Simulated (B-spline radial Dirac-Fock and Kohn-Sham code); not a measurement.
Photoemission from Th at 1110 eV, detector at θ = 54.7°, φ = 180°

System: the Th atom, [Rn] 6d2 7s2. Calculated with a radial B-spline solver, using Dirac-Hartree-Slater photoionisation with a Latter tail; cross sections with all multipoles, angular parameters from the dipole term and its interference with E2. Thresholds are tabulated edges, those marked * orbital energies of the model. For linearly polarised light dσ/dΩ = σ/(4π) [1 + β P₂(cos θ) + (δ + γ cos²θ) sin θ cos φ], with θ from the polarisation vector and φ the angle between the beam and the projection of the electron momentum on the plane normal to the polarisation. The dipole factor is 1 + βP₂ and the non-dipole term is the rest of the bracket. Open shells are filled statistically over j.

```tsv
subshell	threshold (eV)	σ (kb)	β	γ	δ	dipole factor	non-dipole term	dσ/dΩ (kb/sr)
4p3/2	966.4	145	0.14	-0.08	0.162	1.000	-0.111	10.3
4d3/2	712.1	198	0.21	0.14	0.134	1.000	-0.147	13.4
4d5/2	675.2	313	0.57	0.22	0.096	1.001	-0.138	21.5
4f5/2	342.4	524	0.80	-0.01	0.037	1.001	-0.028	40.6
4f7/2	333.1	675	0.83	-0.01	0.039	1.001	-0.030	52.1
5s	290.0	14.4	1.63	0.62	0.002	1.001	-0.171	0.954
5p1/2	229.0	12.1	1.19	0.56	0.012	1.001	-0.163	0.807
5p3/2	182.0	42.6	1.19	0.34	0.013	1.001	-0.102	3.05
5d3/2	92.50	44.4	0.91	0.14	0.005	1.001	-0.043	3.38
5d5/2	85.40	66.6	1.16	0.11	0.004	1.001	-0.033	5.13
6s	50.02*	3.43	1.67	0.57	0.001	1.001	-0.157	0.231
6p1/2	32.99*	2.54	1.32	0.54	0.000	1.001	-0.148	0.172
6p3/2	24.46*	7.83	1.27	0.32	0.004	1.001	-0.091	0.567
6d3/2	5.19*	0.814	0.97	0.13	0.000	1.001	-0.035	0.0625
6d5/2	4.57*	1.14	1.21	0.09	0.001	1.001	-0.026	0.0885
7s	5.73*	0.409	1.68	0.56	0.001	1.001	-0.154	0.0276
```
